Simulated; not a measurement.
Results of a calculation; reference values are marked as such.
Hs, configuration [Rn] 5f14 6d6 7s2.

Level of theory: scalar-relativistic Kohn-Sham, LDA (Slater exchange, Perdew-Wang correlation), spin-polarised, spherical densities, point nucleus; open shells are filled with parallel spins first (spin-orbit coupling, left out, can overturn this in heavy ions) (a radial shooting solver on a logarithmic mesh with Libxc functionals).

Energy parts (hartree):
part                        energy
total                  -42604.5060
kinetic                 55418.7722
electron-nucleus      -112747.3097
Hartree                 15341.7177
exchange-correlation     -617.6862

Orbitals (lengths in bohr, moments of r in powers of bohr):
[
 {"orbital": "1s up", "occ.": "1", "eigenvalue (hartree)": "-6432.312", "<r^4>": "7.711e-08"},
 {"orbital": "1s down", "occ.": "1", "eigenvalue (hartree)": "-6432.312", "<r^4>": "7.711e-08"},
 {"orbital": "2s up", "occ.": "1", "eigenvalue (hartree)": "-1286.383", "<r^4>": "9.641e-06"},
 {"orbital": "2s down", "occ.": "1", "eigenvalue (hartree)": "-1286.379", "<r^4>": "9.641e-06"},
 {"orbital": "2p up", "occ.": "3", "eigenvalue (hartree)": "-985.5130", "<r^4>": "0.00001109"},
 {"orbital": "2p down", "occ.": "3", "eigenvalue (hartree)": "-985.5097", "<r^4>": "0.00001109"},
 {"orbital": "3s up", "occ.": "1", "eigenvalue (hartree)": "-340.8368", "<r^4>": "0.0003425"},
 {"orbital": "3s down", "occ.": "1", "eigenvalue (hartree)": "-340.8351", "<r^4>": "0.0003425"},
 {"orbital": "3p up", "occ.": "3", "eigenvalue (hartree)": "-260.2713", "<r^4>": "0.0004880"},
 {"orbital": "3p down", "occ.": "3", "eigenvalue (hartree)": "-260.2696", "<r^4>": "0.0004879"},
 {"orbital": "3d up", "occ.": "5", "eigenvalue (hartree)": "-208.6513", "<r^4>": "0.0003893"},
 {"orbital": "3d down", "occ.": "5", "eigenvalue (hartree)": "-208.6488", "<r^4>": "0.0003893"},
 {"orbital": "4s up", "occ.": "1", "eigenvalue (hartree)": "-95.08455", "<r^4>": "0.006467"},
 {"orbital": "4s down", "occ.": "1", "eigenvalue (hartree)": "-95.08149", "<r^4>": "0.006467"},
 {"orbital": "4p up", "occ.": "3", "eigenvalue (hartree)": "-69.03491", "<r^4>": "0.01022"},
 {"orbital": "4p down", "occ.": "3", "eigenvalue (hartree)": "-69.03194", "<r^4>": "0.01022"},
 {"orbital": "4d up", "occ.": "5", "eigenvalue (hartree)": "-49.38540", "<r^4>": "0.01244"},
 {"orbital": "4d down", "occ.": "5", "eigenvalue (hartree)": "-49.38201", "<r^4>": "0.01244"},
 {"orbital": "4f up", "occ.": "7", "eigenvalue (hartree)": "-30.56518", "<r^4>": "0.01164"},
 {"orbital": "4f down", "occ.": "7", "eigenvalue (hartree)": "-30.56199", "<r^4>": "0.01164"},
 {"orbital": "5s up", "occ.": "1", "eigenvalue (hartree)": "-23.60366", "<r^4>": "0.09663"},
 {"orbital": "5s down", "occ.": "1", "eigenvalue (hartree)": "-23.59708", "<r^4>": "0.09664"},
 {"orbital": "5p up", "occ.": "3", "eigenvalue (hartree)": "-15.02691", "<r^4>": "0.1750"},
 {"orbital": "5p down", "occ.": "3", "eigenvalue (hartree)": "-15.02064", "<r^4>": "0.1749"},
 {"orbital": "5d up", "occ.": "5", "eigenvalue (hartree)": "-8.00640", "<r^4>": "0.3130"},
 {"orbital": "5d down", "occ.": "5", "eigenvalue (hartree)": "-7.99929", "<r^4>": "0.3120"},
 {"orbital": "5f up", "occ.": "7", "eigenvalue (hartree)": "-1.57980", "<r^4>": "1.036"},
 {"orbital": "5f down", "occ.": "7", "eigenvalue (hartree)": "-1.56380", "<r^4>": "1.004"},
 {"orbital": "6s up", "occ.": "1", "eigenvalue (hartree)": "-3.90187", "<r^4>": "1.928"},
 {"orbital": "6s down", "occ.": "1", "eigenvalue (hartree)": "-3.87055", "<r^4>": "1.895"},
 {"orbital": "6p up", "occ.": "3", "eigenvalue (hartree)": "-1.76106", "<r^4>": "5.292"},
 {"orbital": "6p down", "occ.": "3", "eigenvalue (hartree)": "-1.70541", "<r^4>": "5.186"},
 {"orbital": "6d up", "occ.": "5", "eigenvalue (hartree)": "-0.22288", "<r^4>": "48.26"},
 {"orbital": "6d down", "occ.": "1", "eigenvalue (hartree)": "-0.15577", "<r^4>": "63.91"},
 {"orbital": "7s up", "occ.": "1", "eigenvalue (hartree)": "-0.31522", "<r^4>": "110.4"},
 {"orbital": "7s down", "occ.": "1", "eigenvalue (hartree)": "-0.26215", "<r^4>": "135.5"}
]

The highest occupied level is 6d down at -4.239 eV. The density falls to 0.001 e/bohr^3 at r = 4.61 bohr.

The calculation behind this took 0.45 s of wall time on one thread (processor not recorded).
